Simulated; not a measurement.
A set of 12 reactions (substitution), with CCSD(T)/CBS values in kJ/mol:

```json
{"reaction": "`OC[NH][AlH2]` + `C[SiH2]N` → `C[SiH2]NCO` + `[NH2][AlH2]`", "ΔE": "-3.6"}
{"reaction": "`C[SiH](C)C#N` + `C[NH][AlH][SH]` → `C[N](C)[AlH][SH]` + `C[SiH2]C#N`", "ΔE": "78.5"}
{"reaction": "`C[CH2][GaH][CH3]` + `B[NH][GeH3]` → `B[N](C)[GeH3]` + `[CH3][GaH][CH3]`", "ΔE": "17.8"}
{"reaction": "`OCC[SiH2]S` + `O[SiH3]` → `OCCO[SiH3]` + `[SiH3]S`", "ΔE": "80.7"}
{"reaction": "`CBCC(O)=S` + H₂Se → `OC(=S)[SeH]` + `CBC`", "ΔE": "-6.6"}
{"reaction": "`C[S][GeH2][OH]` + `[F][AlH][SeH]` → `C[Se][AlH][F]` + `[OH][GeH2][SH]`", "ΔE": "-4.9"}
{"reaction": "`C[CH](C)[GeH3]` + H₂Te → `CC(C)[TeH]` + GeH₄", "ΔE": "7.9"}
{"reaction": "`C[SiH]1[SiH2]S1` + `[OH][Al]([OH])[O][SiH3]` → `C[O][Al]([OH])[O][SiH3]` + `[SiH2]1[SiH2]S1`", "ΔE": "110.1"}
{"reaction": "`C[SiH2]C1=C[SiH2]1` + `[F][Ga]([F])[SH]` → `C[S][Ga]([F])[F]` + `[SiH3]C1=C[SiH2]1`", "ΔE": "58.6"}
{"reaction": "`C=C(O)SC` + `FCS` → `C=C(O)SCF` + CH₃SH", "ΔE": "-3.4"}
{"reaction": "`CN([SiH2]F)[SiH2]Cl` + `CS[Si]S` → `CS[Si]SC` + `F[SiH2]N[SiH2]Cl`", "ΔE": "-4.6"}
{"reaction": "`CC(O)(F)[SiH2]F` + CH₃OH → `COC(C)(O)F` + `F[SiH3]`", "ΔE": "-11.0"}
```

Program: an electronic-structure code. Geometries: PBE0-D4/def2-TZVP. ΔE: electronic, gas phase. CCSD(T)/CBS adds triple-zeta CCSD(T) − MP2 to the extrapolated MP2 energy (def2 sets, frozen cores). This one scheme is used for every species. Functionals use def2-TZVPP. Elements past krypton have def2 core potentials. For Ga, Ge, Se, Te outer-core shells are correlated without core-valence functions, which leaves a few kJ/mol of doubt a bond. Scalar relativity is left out up to krypton. Each species was taken in one conformer, which may not be the lowest.

(1) Give the mean, mean absolute and largest difference (level minus CCSD(T)/CBS, kJ/mol) for: r2SCAN-D4, PBE0-D4, B2PLYP, PBE, r2SCAN, PBE0, MP2/def2-TZVPP, SCS-MP2/def2-TZVPP, CCSD/def2-TZVPP, CCSD(T)/def2-TZVPP, MP2/def2-QZVPP, SCS-MP2/def2-QZVPP, HF/CBS(def2), CCSD/CBS(def2). (An estimate is asked.)

The largest T1 diagnostic in the set is 0.015, for `CBCC(O)=S` (customary mark 0.02).

CCSD(T)/CBS is a level of theory with its own doubt, and the functionals carry their triple-zeta basis error, so these figures describe this set and don't rank the functionals.

Answers

(1) The program gave:
```csv
level,mean,mean absolute,largest
r2SCAN-D4,-1.4,2.2,-7.0
PBE0-D4,-0.5,1.1,-2.7
B2PLYP,-2.2,2.7,-7.8
PBE,-1.9,3.4,-10.7
r2SCAN,-1.5,2.4,-8.0
PBE0,-0.7,1.9,-5.1
MP2/def2-TZVPP,-0.4,3.0,-8.2
SCS-MP2/def2-TZVPP,-2.2,2.9,-6.2
CCSD/def2-TZVPP,-0.7,3.5,-7.1
CCSD(T)/def2-TZVPP,-1.2,2.8,-6.7
MP2/def2-QZVPP,0.3,2.8,-7.9
SCS-MP2/def2-QZVPP,-1.4,1.8,-5.7
HF/CBS(def2),-3.5,7.8,-23.6
CCSD/CBS(def2),0.5,1.3,2.5
```

Wall times of runs on species here (3 to 14 atoms): PBE0-D4/def2-TZVPP single point (48 runs), 0.25 to 16 s each on 2 to 4 threads, plus one NVIDIA H100 GPU for 4 of the runs; CCSD(T)/def2-QZVPP single point (9 runs), 3 to 87 s each on 2 to 4 threads, plus one NVIDIA H100 GPU for 2 of the runs; PBE0-D4/def2-TZVP relaxation (48 runs), 1.4 s to 5.6 min each on 2 to 4 threads, plus one NVIDIA H100 GPU for 6 of the runs; PBE0-D4/def2-TZVP vibrational analysis (33 runs), 1.5 s to 12 min each on 2 to 4 threads, plus one NVIDIA H100 GPU for 2 of the runs. They ran on various AMD EPYC, Arm Neoverse and Intel Xeon processors (where recorded). Some hosts and some GPUs were shared, and the program was a development build.
